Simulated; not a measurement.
Reactions of C2H3NS (`CN=C=S`).

Program: an electronic-structure code. Geometries: PBE0-D4/def2-TZVP. ΔE: electronic, gas phase. CCSD(T)/CBS is the MP2 limit (def2-TZVPP, def2-QZVPP) plus CCSD(T) − MP2 in def2-TZVPP, frozen cores. Small cases extrapolate CCSD(T) itself. DFT in def2-TZVPP. Open shells (•) are unrestricted, without spin–orbit coupling. Spin–orbit coupling would lower the free atoms: a little for C, S. Elements past krypton have def2 core potentials. Bonds to Zr are less sure, by a few kJ/mol each and by 10 to 20 or more in all where they break to atoms, as the def2 sets lack core-valence functions. Each species was taken in one conformer, which may not be the lowest.

```json
{"reaction": "`CN=C=S` → 2 C• + 3 H• + N• + S•", "CCSD(T)/CBS(def2) (kJ/mol)": "2796"}
{"reaction": "`CN=C=S` → `[CH2]` (triplet) + `N=C=S`", "CCSD(T)/CBS(def2) (kJ/mol)": "417"}
{"reaction": "`CN=C=S` + `COCCO` → `COCCOC` + `N=C=S`", "CCSD(T)/CBS(def2) (kJ/mol)": "35"}
{"reaction": "`CN=C=S` + `[OH][Zr]([OH])([Cl])[c]1ccccc1` → `C[O][Zr]([OH])([Cl])[c]1ccccc1` + `N=C=S`", "CCSD(T)/CBS(def2) (kJ/mol)": "?"}
```

Task: Fill in the missing values. (Estimate.)

Result: Computed: `CN=C=S` + `[OH][Zr]([OH])([Cl])[c]1ccccc1` → `C[O][Zr]([OH])([Cl])[c]1ccccc1` + `N=C=S`: +26.7 kJ/mol.

Largest T1 diagnostic: 0.019, for `N=C=S`.

Extrapolated directly: `CN=C=S` → 2 C• + 3 H• + N• + S•; `CN=C=S` → `[CH2]` (triplet) + `N=C=S`.

Wall times of runs on species here (3 to 20 atoms): PBE0-D4/def2-TZVPP single point (7 runs), 0.5 to 6.5 s each on 2 to 4 threads, plus one NVIDIA H100 GPU for 3 of the runs; PBE0-D4/def2-TZVP vibrational analysis (4 runs), 1.9 s to 2.2 min each on 2 threads, plus one NVIDIA H100 GPU for one of the runs. The processor was AMD EPYC 7R13 (where recorded). Some hosts and some GPUs were shared, so the times are rough. The program was a development build.
